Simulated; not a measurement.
Reactions of GeH$_{9}$NSi$_{2}$, SMILES `[SiH3][N]([SiH3])[GeH3]`.

Isolated molecules relaxed with PBE0-D4/def2-TZVP; ΔE leaves out vibrations. CCSD(T)/CBS is the MP2 limit (def2-TZVPP, def2-QZVPP) plus CCSD(T) − MP2 in def2-TZVPP, frozen cores. This one scheme is used for every species. DFT in def2-TZVPP. Elements past krypton have def2 core potentials. For Ge, Sn outer-core shells are correlated without core-valence functions, which leaves a few kJ/mol of doubt a bond. Scalar relativity is left out up to krypton. Each species was taken in one conformer, which may not be the lowest.

```csv
reaction,CCSD(T)/CBS(def2) (kJ/mol)
`[SiH3][N]([SiH3])[GeH3]` + `O[SiH2]S` → `O[SiH2][S][GeH3]` + `[SiH3]N[SiH3]`,?
`[SiH3][N]([SiH3])[GeH3]` + `[SnH4]` → `[SiH3][SnH3]` + `[SiH3][NH][GeH3]`,?
`[SiH3][N]([SiH3])[GeH3]` + `O[SiH](F)[SiH3]` → `F[SiH]([SiH3])O[SiH3]` + `[SiH3][NH][GeH3]`,-42
`[SiH3][N]([SiH3])[GeH3]` + `F[SiH2]F` → `F[SiH](F)[GeH3]` + `[SiH3]N[SiH3]`,12
`[SiH3][N]([SiH3])[GeH3]` + dimethylamine → `C[N](C)[GeH3]` + `[SiH3]N[SiH3]`,16
`[SiH3][N]([SiH3])[GeH3]` + `[OH][Zn][O][SiH3]` → `[SiH3][O][Zn][O][SiH3]` + `[SiH3][NH][GeH3]`,-45
```

Task: Fill in the missing values. (Best estimate.)

Result: Computed: `[SiH3][N]([SiH3])[GeH3]` + `O[SiH2]S` → `O[SiH2][S][GeH3]` + `[SiH3]N[SiH3]`: -32.5 kJ/mol; `[SiH3][N]([SiH3])[GeH3]` + `[SnH4]` → `[SiH3][SnH3]` + `[SiH3][NH][GeH3]`: +29.2 kJ/mol.

Largest T1 diagnostic: 0.016, for `[OH][Zn][O][SiH3]`.

Wall-clock times of runs on species here (5 to 13 atoms): PBE0-D4/def2-TZVPP single point (15 runs), 0.6 to 5 s each on 2 to 4 threads, plus one NVIDIA H100 GPU for one of the runs; PBE0-D4/def2-TZVP vibrational analysis (14 runs), 4.1 s to 5 min each on 2 to 4 threads, plus one NVIDIA H100 GPU for one of the runs. They ran on various AMD EPYC, Arm Neoverse and Intel Xeon processors (where recorded). Some hosts and some GPUs were shared, and the program was a development build.
